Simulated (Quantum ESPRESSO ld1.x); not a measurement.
Input file for ld1.x (Quantum ESPRESSO 7.5):

```
 &input
    zed=88.0,
    iswitch=1,
    rel=1,
    lsd=1,
    dft='SLA-VWN',
    config='[Hg] 6p5',
    verbosity='high',
    prefix='ld1',
    max_out_wfc=37,
    file_charge='ld1.rho',
 /
```

Output:

```
     Program LD1 v.7.5 starts

     --------------------------- All-electron run ----------------------------

     scalar relativistic calculation

     atomic number is 88.00
     dft =SLA-VWN   lsd =1 sic =0 latt =0  beta=0.20 tr2=1.0E-14
     Exchange-correlation= SLA-VWN
                           (   1   2   0   0   0   0   0)
     mesh =2137 r(mesh) = 100.55081 a.u. xmin = -8.00 dx = 0.00800
     1 Ry =  13.60569312 eV, c = 137.03599908

     n l     nl                  e(Ry)          e(Ha)          e(eV)
     1 0     1S 1( 1.00)   -7657.840855291   -3828.920427646-104190.2326618
     2 0     2S 1( 1.00)   -1408.918292173    -704.459146087 -19169.3099187
     2 1     2P 1( 3.00)   -1187.324064574    -593.662032287 -16154.3668601
     3 0     3S 1( 1.00)    -350.834329923    -175.417164962  -4773.3442299
     3 1     3P 1( 3.00)    -288.620668636    -144.310334318  -3926.8842464
     4 0     4S 1( 1.00)     -87.385566358     -43.692783179  -1188.9411992
     4 1     4P 1( 3.00)     -67.034835222     -33.517417611   -912.0553966
     3 2     3D 1( 5.00)    -230.985984214    -115.492992107  -3142.7244169
     5 0     5S 1( 1.00)     -19.643843972      -9.821921986   -267.2681128
     5 1     5P 1( 3.00)     -13.543670991      -6.771835495   -184.2710313
     4 2     4D 1( 5.00)     -45.340137754     -22.670068877   -616.8840004
     6 0     6S 1( 1.00)      -4.337753806      -2.168876903    -59.0181471
     5 2     5D 1( 5.00)      -6.896009499      -3.448004750    -93.8249890
     4 3     4F 1( 7.00)     -21.874694164     -10.937347082   -297.6203760
     6 1     6P 1( 3.00)      -2.910159280      -1.455079640    -39.5947341
     1 0     1S 2( 1.00)   -7657.838218012   -3828.919109006-104190.1967798
     2 0     2S 2( 1.00)   -1408.916882646    -704.458441323 -19169.2907411
     2 1     2P 2( 3.00)   -1187.322083055    -593.661041527 -16154.3399002
     3 0     3S 2( 1.00)    -350.832653379    -175.416326689  -4773.3214194
     3 1     3P 2( 3.00)    -288.618844473    -144.309422237  -3926.8594274
     4 0     4S 2( 1.00)     -87.382972054     -43.691486027  -1188.9059019
     4 1     4P 2( 3.00)     -67.032043313     -33.516021657   -912.0174107
     3 2     3D 2( 5.00)    -230.984276393    -115.492138196  -3142.7011808
     5 0     5S 2( 1.00)     -19.637102264      -9.818551132   -267.1763872
     5 1     5P 2( 3.00)     -13.536086251      -6.768043125   -184.1678356
     4 2     4D 2( 5.00)     -45.337104610     -22.668552305   -616.8427324
     6 0     6S 2( 1.00)      -4.294303653      -2.147151826    -58.4269777
     5 2     5D 2( 5.00)      -6.883117209      -3.441558605    -93.6495805
     4 3     4F 2( 7.00)     -21.871504066     -10.935752033   -297.5769725
     6 1     6P 2( 2.00)      -2.863060492      -1.431530246    -38.9539224

     final scf error:  8.5E-15 reached in  24 iterations

     Etot =  -49919.467372 Ry,  -24959.733686 Ha, -679188.953920 eV
     Total magnetization:    1.00 Bohr mag.

     Ekin =   57743.662533 Ry,   28871.831267 Ha,  785642.552224 eV
     Encl = -125464.430510 Ry,  -62732.215255 Ha,-1707030.539377 eV
     Eh   =   18647.054200 Ry,    9323.527100 Ha,  253706.097099 eV
     Exc  =    -845.753595 Ry,    -422.876797 Ha,  -11507.063866 eV

     normalization and overlap integrals

     s(1S/1S) =  1.000000  <r> =   0.0146  <r2> =    0.0003  r(max) =   0.0088
     s(1S/2S) = -0.048484
     s(1S/3S) = -0.021237
     s(1S/4S) = -0.010712
     s(1S/5S) = -0.005236
     s(1S/6S) = -0.002279
     s(2S/2S) =  1.000000  <r> =   0.0612  <r2> =    0.0045  r(max) =   0.0515
     s(2S/3S) = -0.013881
     s(2S/4S) = -0.006660
     s(2S/5S) = -0.003218
     s(2S/6S) = -0.001397
     s(2P/2P) =  1.000000  <r> =   0.0564  <r2> =    0.0039  r(max) =   0.0436
     s(2P/3P) = -0.010592
     s(2P/4P) = -0.004835
     s(2P/5P) = -0.002218
     s(2P/6P) = -0.000882
     s(3S/3S) =  1.000000  <r> =   0.1579  <r2> =    0.0285  r(max) =   0.1458
     s(3S/4S) = -0.004922
     s(3S/5S) = -0.002288
     s(3S/6S) = -0.000986
     s(3P/3P) =  1.000000  <r> =   0.1612  <r2> =    0.0301  r(max) =   0.1482
     s(3P/4P) = -0.004072
     s(3P/5P) = -0.001798
     s(3P/6P) = -0.000710
     s(4S/4S) =  1.000000  <r> =   0.3440  <r2> =    0.1335  r(max) =   0.3271
     s(4S/5S) = -0.001655
     s(4S/6S) = -0.000696
     s(4P/4P) =  1.000000  <r> =   0.3690  <r2> =    0.1546  r(max) =   0.3460
     s(4P/5P) = -0.001327
     s(4P/6P) = -0.000513
     s(3D/3D) =  1.000000  <r> =   0.1463  <r2> =    0.0250  r(max) =   0.1204
     s(3D/4D) = -0.002992
     s(3D/5D) = -0.001140
     s(5S/5S) =  1.000000  <r> =   0.7308  <r2> =    0.5971  r(max) =   0.6884
     s(5S/6S) = -0.000446
     s(5P/5P) =  1.000000  <r> =   0.8250  <r2> =    0.7646  r(max) =   0.7639
     s(5P/6P) = -0.000319
     s(4D/4D) =  1.000000  <r> =   0.3844  <r2> =    0.1702  r(max) =   0.3516
     s(4D/5D) = -0.000934
     s(6S/6S) =  1.000000  <r> =   1.6432  <r2> =    3.0104  r(max) =   1.5078
     s(5D/5D) =  1.000000  <r> =   0.9943  <r2> =    1.1258  r(max) =   0.8822
     s(4F/4F) =  1.000000  <r> =   0.3877  <r2> =    0.1772  r(max) =   0.3069
     s(6P/6P) =  1.000000  <r> =   1.9908  <r2> =    4.4300  r(max) =   1.7980
     s(1S/1S) =  1.000000  <r> =   0.0146  <r2> =    0.0003  r(max) =   0.0088
     s(1S/2S) = -0.048484
     s(1S/3S) = -0.021237
     s(1S/4S) = -0.010712
     s(1S/5S) = -0.005236
     s(1S/6S) = -0.002287
     s(2S/2S) =  1.000000  <r> =   0.0612  <r2> =    0.0045  r(max) =   0.0515
     s(2S/3S) = -0.013881
     s(2S/4S) = -0.006660
     s(2S/5S) = -0.003218
     s(2S/6S) = -0.001402
     s(2P/2P) =  1.000000  <r> =   0.0564  <r2> =    0.0039  r(max) =   0.0436
     s(2P/3P) = -0.010592
     s(2P/4P) = -0.004835
     s(2P/5P) = -0.002219
     s(2P/6P) = -0.000882
     s(3S/3S) =  1.000000  <r> =   0.1579  <r2> =    0.0285  r(max) =   0.1458
     s(3S/4S) = -0.004922
     s(3S/5S) = -0.002288
     s(3S/6S) = -0.000989
     s(3P/3P) =  1.000000  <r> =   0.1612  <r2> =    0.0301  r(max) =   0.1482
     s(3P/4P) = -0.004072
     s(3P/5P) = -0.001798
     s(3P/6P) = -0.000710
     s(4S/4S) =  1.000000  <r> =   0.3440  <r2> =    0.1335  r(max) =   0.3271
     s(4S/5S) = -0.001655
     s(4S/6S) = -0.000698
     s(4P/4P) =  1.000000  <r> =   0.3690  <r2> =    0.1546  r(max) =   0.3460
     s(4P/5P) = -0.001327
     s(4P/6P) = -0.000513
     s(3D/3D) =  1.000000  <r> =   0.1463  <r2> =    0.0250  r(max) =   0.1204
     s(3D/4D) = -0.002992
     s(3D/5D) = -0.001142
     s(5S/5S) =  1.000000  <r> =   0.7307  <r2> =    0.5970  r(max) =   0.6884
     s(5S/6S) = -0.000447
     s(5P/5P) =  1.000000  <r> =   0.8248  <r2> =    0.7640  r(max) =   0.7639
     s(5P/6P) = -0.000319
     s(4D/4D) =  1.000000  <r> =   0.3844  <r2> =    0.1702  r(max) =   0.3516
     s(4D/5D) = -0.000936
     s(6S/6S) =  1.000000  <r> =   1.6411  <r2> =    3.0040  r(max) =   1.5078
     s(5D/5D) =  1.000000  <r> =   0.9929  <r2> =    1.1222  r(max) =   0.8822
     s(4F/4F) =  1.000000  <r> =   0.3877  <r2> =    0.1772  r(max) =   0.3069
     s(6P/6P) =  1.000000  <r> =   1.9941  <r2> =    4.4484  r(max) =   1.7980

     ------------------------ End of All-electron run ------------------------
```

Run on one thread of a shared host, so times are rough (Intel(R) Xeon(R) Processor @ 2.60GHz): 0.87 s of CPU time, 0.9 s wall, 24 iterations on 2137 mesh points.
